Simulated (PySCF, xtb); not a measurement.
Al2(mu-Br)2(OH)4 (Al2Br2H4O4), SMILES [OH][Al]([OH])[Br].[OH][Al]([OH])[Br] (of the two monomers; the molecule is their bridged dimer), neutral, multiplicity 1.

GFN2-xTB (xtb) at its own geometry gives an orbital gap of 6.77 eV and a dipole moment of 0.01 D.

Coordinates come from a ωB97X-D3(BJ)/def2-SVP optimisation. The isomer is the one that the SMILES or the coordinates give; other isomers of the formula were not compared. One conformer was computed; it need not be the lowest.

Question: What does r2SCAN/def2-SVP (PySCF) give? (Estimate from the structure and the level; the computed values follow.)

Answer: gap 6.82 eV (levels -7.20 and -0.38 eV), dipole 0.01 D.
